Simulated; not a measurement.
Consider the hydrogenolysis of a C–N bond: `N[C@@H]1N[Si@@H](O)S1` + H₂ → `O[SiH]1NCS1` + NH₃.

Calculated with an electronic-structure code (gas phase, PBE0-D4/def2-TZVP geometries, no zero-point term in ΔE). CCSD(T)/CBS is the MP2 limit (def2-TZVPP, def2-QZVPP) plus CCSD(T) − MP2 in def2-TZVPP, frozen cores. This one scheme is used for every species. Functionals use def2-TZVPP. Each species was taken in one conformer, which may not be the lowest.

```json
{"level": "ωB97M-V", "ΔE (kcal/mol)": "-12.9"}
{"level": "HF/def2-TZVPP", "ΔE (kcal/mol)": "-17.9"}
{"level": "HF/def2-QZVPP", "ΔE (kcal/mol)": "-18.1"}
{"level": "MP2/def2-QZVPP", "ΔE (kcal/mol)": "-12.4"}
```

**Question.** What does CCSD(T)/CBS give? (Best estimate.)

**Answer.** The program gave: -13.3 kcal/mol. The listed levels differ from it by 0.4, -4.6, -4.8, 0.9 kcal/mol.

Largest T1 diagnostic among the species: 0.012.

In def2-TZVPP, CCSD(T) changes the Hartree–Fock value by +4.8 kcal/mol (the triples alone add +1.5 kcal/mol) and MP2 changes it by +5.7 kcal/mol. The D4 term adds +2.4 kcal/mol with B3LYP and +1.3 kcal/mol with PBE0; it sums over pairs of atoms, weighted by their polarisabilities, and B3LYP, whose exchange is more repulsive, gets the larger term.

B3LYP here is the variant with VWN-RPA as its local correlation; programs differ in this.

CCSD(T)/CBS has its own doubt, a few kJ/mol and more with outer-core shells, so smaller differences from it don't rank the levels.

Wall-clock times of runs on species here (2 to 12 atoms): B97M-V/def2-TZVPP single point (2 runs), 0.15 to 1.2 s each on 2 threads; PBE0-D4/def2-TZVP relaxation (4 runs), 0.15 to 24 s each on 2 to 4 threads, plus one NVIDIA H100 GPU for one of the runs. They ran on AMD EPYC 7R13 or Arm Neoverse V2 (where recorded). Some hosts and some GPUs were shared, and the program was a development build.
